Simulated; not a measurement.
Reactions of CH₆BNOS, SMILES `COB(N)S`.

Gas-phase electronic energies from the program, PBE0-D4/def2-TZVP geometries. CBS: MP2 limit from def2 TZ/QZ plus the TZ coupled-cluster correction, frozen cores. This one scheme is used for every species. For Ge, Se outer-core shells are correlated without core-valence functions, which leaves a few kJ/mol of doubt a bond. Scalar relativity is left out up to krypton. One conformer a species, not always the lowest.

Task: Order these by ΔE at CCSD(T)/CBS, lowest first. (An estimate is asked.)
A. `COB(N)S` + `S[SiH2]C[SeH]` → `COB(S)S` + `N[SiH2]C[SeH]`
B. `COB(N)S` + `[F][Ge]([F])([F])[SeH]` → `NB(F)S` + `C[O][Ge]([F])([F])[SeH]`
C. `COB(N)S` + H₂O → `COB(O)S` + NH₃
D. `COB(N)S` + `O[SiH3]` → `COB(N)O[SiH3]` + H₂S
E. `COB(N)S` + `CCCF` → `COB(N)F` + `CCCS`
F. `COB(N)S` + `C=C[Si](O)([SiH3])[SiH3]` → `COB(O)S` + `C=C[Si](N)([SiH3])[SiH3]`
G. `COB(N)S` + H₂ → `NBS` + CH₃OH

Result: E (-27.3 kcal/mol), D (-15.4 kcal/mol), C (-6.9 kcal/mol), B (-1.2 kcal/mol), F (+1.7 kcal/mol), A (+7.5 kcal/mol), G (+19.8 kcal/mol).

Largest T1 diagnostic: 0.013, for `C=C[Si](O)([SiH3])[SiH3]`.

Wall times of runs on species here: PBE0-D4/def2-TZVP vibrational analysis (11 runs), 0.15 s to 2.3 min each. They ran on 2 to 4 threads of various AMD EPYC, Arm Neoverse and Intel Xeon processors (where recorded), plus one NVIDIA H100 GPU for one of the runs. Some shared hosts and GPUs; development build.
